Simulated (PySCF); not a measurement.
The PySCF input:
```python
from pyscf import gto, scf, dft

mol = gto.Mole()
mol.atom = '''
    O    -0.04383216    1.02148558    0.01469068
    H    -0.96672120    1.40203158    0.00503415
    Cl    0.07749285   -0.56317154   -0.00720939
'''
mol.basis = 'sto-3g'
mol.charge = 1
mol.spin = 1
mol.verbose = 4
mol.symmetry = True
mol.build()

mf = dft.UKS(mol)
mf.xc = 'tpss'
mf.kernel()
mf.analyze()
```

Estimate the nuclear repulsion energy that TPSS/STO-3G in PySCF returns for this input.

53.5617 Eh

Estimate the total energy that TPSS/STO-3G returns for this input.

-529.5677 Eh

What is the computed number of basis functions (TPSS/STO-3G)?

15

Predict the <S^2> from TPSS/STO-3G.

0.751

Estimate the HOMO energy that TPSS/STO-3G returns for this input.

-15.73 eV

These values belong to the state on which the SCF converged, which isn't shown to be the lowest.
